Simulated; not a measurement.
Reactions of `C[SiH](F)P`.

Isolated molecules relaxed with PBE0-D4/def2-TZVP; ΔE leaves out vibrations. CBS: MP2 limit from def2 TZ/QZ plus the TZ coupled-cluster correction, frozen cores. This one scheme is used for every species. Functionals use def2-TZVPP. B3LYP here is the variant with VWN-RPA as its local correlation; programs differ in this. For Ga outer-core shells are correlated without core-valence functions, which leaves a few kJ/mol of doubt a bond. Scalar relativity is left out up to krypton. One conformer a species, not always the lowest.

```
                                                                 reaction  PBE-D4 (kcal/mol)  B3LYP-D4 (kcal/mol)  r2SCAN-D4 (kcal/mol)
                                            `C[SiH](F)P` → `C[Si]F` + PH₃               51.6                 49.4                  55.8
                          `C[SiH](F)P` + `N=C=O` → `C[SiH](F)N=C=O` + PH₃              -17.1                -21.8                 -20.3
                                  `C[SiH](F)P` + NH₃ → `N[SiH](F)P` + CH₄              -15.9                -17.7                 -17.3
                                     `C[SiH](F)P` + H₂ → `F[SiH2]P` + CH₄               -3.1                 -4.4                  -3.2
                              `C[SiH](F)P` + `CCO` → `CCO[SiH](C)F` + PH₃              -19.1                -24.1                 -22.7
              `C[SiH](F)P` + `[CH3][ZnH]` → `C[SiH2]F` + `[CH3][Zn][PH2]`               -6.9                 -7.8                  -7.6
`C[SiH](F)P` + `[SiH3]N[SiH](Cl)Cl` → `C[SiH](F)N[SiH](Cl)Cl` + `[SiH3]P`               -6.5                 -6.5                  -6.8
                                     `C[SiH](F)P` + H₂ → `C[SiH2]P` + H–F               26.5                 28.6                  29.6
    `C[SiH](F)P` + `[F][Al]([SH])[Cl]` → `C[S][Al]([F])[Cl]` + `F[SiH2]P`               16.4                 16.4                  17.6
   `C[SiH](F)P` + `[SiH3][BH][GaH2]` → `C[SiH](F)B[SiH3]` + `[PH2][GaH2]`               -3.0                 -3.6                  -3.1
```

Q: Give the CCSD(T)/CBS values in the same order. (Estimate.)

A: the program gave: 51.6, -21.4, -16.9, -3.7, -23.5, -9.2, -6.3, 27.6, 17.1, -2.8 kcal/mol.

Largest T1 diagnostic: 0.018, for `N=C=O`.

Wall-clock times of runs on species here (2 to 15 atoms): PBE-D4/def2-TZVPP single point (25 runs), 0.1 to 12 s each on 2 to 4 threads, plus one NVIDIA H100 GPU for 2 of the runs; B3LYP-D4/def2-TZVPP single point (25 runs), 0.1 to 17 s each on 2 to 4 threads, plus one NVIDIA H100 GPU for 2 of the runs; PBE0-D4/def2-TZVP relaxation (25 runs), 0.15 s to 4.9 min each on 2 to 4 threads, plus one NVIDIA H100 GPU for 2 of the runs; PBE0-D4/def2-TZVP vibrational analysis (23 runs), 0.15 s to 3.6 min each on 2 to 4 threads. They ran on various AMD EPYC and Arm Neoverse processors (where recorded). Some hosts and some GPUs were shared with other jobs. The program was a development build.
